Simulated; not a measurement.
The numbers below are computed, except where a source is named.
The silver ion Ag4+, 43 electrons, occupied as [Kr] 4d7 (the NIST ground configuration).

Code: a radial shooting solver on a logarithmic mesh with Libxc functionals. Model: Dirac Kohn-Sham, OLYP, spin-unpolarised, spherical densities, finite nucleus; open shells fill j = l - 1/2 first; Fermi nuclear charge, rms radius 4.5454 fm.

Energy parts (eV):
part                       energy
total                 -144627.764
kinetic                151361.816
electron-nucleus      -348289.986
Hartree                 56376.687
exchange-correlation    -4076.282

Orbitals (lengths in bohr, moments of r in powers of bohr; r(90%) holds 90 % of the orbital's charge):
1s1/2: occ. 2; eigenvalue (eV) -25370.00; r(90%) 0.0558
2s1/2: occ. 2; eigenvalue (eV) -3787.793; r(90%) 0.208
2p1/2: occ. 2; eigenvalue (eV) -3524.602; r(90%) 0.187
2p3/2: occ. 4; eigenvalue (eV) -3349.331; r(90%) 0.194
3s1/2: occ. 2; eigenvalue (eV) -742.3000; r(90%) 0.542
3p1/2: occ. 2; eigenvalue (eV) -637.6114; r(90%) 0.542
3p3/2: occ. 4; eigenvalue (eV) -606.6005; r(90%) 0.557
3d3/2: occ. 4; eigenvalue (eV) -421.5109; r(90%) 0.543
3d5/2: occ. 6; eigenvalue (eV) -415.2473; r(90%) 0.548
4s1/2: occ. 2; eigenvalue (eV) -151.4280; r(90%) 1.30
4p1/2: occ. 2; eigenvalue (eV) -117.9539; r(90%) 1.40
4p3/2: occ. 4; eigenvalue (eV) -112.6250; r(90%) 1.44
4d3/2: occ. 4; eigenvalue (eV) -60.4899; r(90%) 1.82
4d5/2: occ. 3; eigenvalue (eV) -59.7606; r(90%) 1.84
5s1/2: occ. 0; eigenvalue (eV) -43.1225; r(90%) 3.18
5p1/2: occ. 0; eigenvalue (eV) -35.1623; r(90%) 3.56
5p3/2: occ. 0; eigenvalue (eV) -34.4103; r(90%) 3.63

The highest occupied level is 4d5/2 at -59.761 eV. Summed over all electrons, <r^2> = 22.81 bohr^2, which gives a Langevin (diamagnetic) susceptibility term of -18.1 x 10^-6 cm^3/mol. The electron density at the nucleus is 1.457e+05 e/bohr^3.

Timing: the calculation behind this took 0.11 s of wall time on one thread (processor not recorded).
